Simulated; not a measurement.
Input (LC-wPBE/def2-TZVPD):

Input:
```yaml
crystal:
  periodic: [false, false, false]
  atoms:
    - {symbol: Zn, position_ang: [-0.00093466, 0.01832399, 0.00229804]}
    - {symbol: O, position_ang: [1.35673545, 0.09577826, -1.15640362]}
    - {symbol: H, position_ang: [1.76160617, 0.93755163, -1.43510186]}
    - {symbol: O, position_ang: [-1.34486906, -0.32841800, 1.12722789]}
    - {symbol: H, position_ang: [-1.82849740, 0.37384644, 1.59956645]}
basis:
  gaussian:
    orbitals: def2-TZVPD
hamiltonian:
  xc: {name: LC-wPBE}
total_charge: 1
magnetization: {spin_polarized: true, initial_magnetization: 1}
output: {forces: true}
```

End of the output:

```
mean field evaluation 4: about -52529.5700 eV, gradient 5.5e0 eV
mean field evaluation 8: about -52529.6859 eV, gradient 2.9e-1 eV
mean field evaluation 16: about -52529.6479 eV, gradient 3.3e-3 eV
mean field evaluation 32: about -52528.3446 eV, gradient 3.6e-1 eV
mean field evaluation 64: about -52529.6479 eV, gradient 7.9e-6 eV
mean field -52529.64787009 eV, -1930.4289533516 hartree, gradient 7.9e-6 eV, S^2 0.772927; 5 other end points of the search recorded, 0 dependent functions left out
the calculation of the forces begins
reference -52529.64787010 eV, -1930.4289533521 hartree; 24, 23 occupied and 125, 126 virtual orbitals, 934 factors
Total energy: -52529.64787010 eV, -1930.4289533521 hartree
Atom 0 at    -0.000935     0.018324     0.002298 Å, force     0.008546    -0.167535    -0.021011 eV/Å
Atom 1 at     1.356735     0.095778    -1.156404 Å, force    -0.560896     0.096819     0.489213 eV/Å
Atom 2 at     1.761606     0.937552    -1.435102 Å, force    -0.033659    -0.105736     0.020250 eV/Å
Atom 3 at    -1.344869    -0.328418     1.127228 Å, force     0.542184     0.270021    -0.443207 eV/Å
Atom 4 at    -1.828497     0.373846     1.599566 Å, force     0.043825    -0.093570    -0.045246 eV/Å
Dipole moment:    -0.030052     0.589160     0.073887 e Å
```
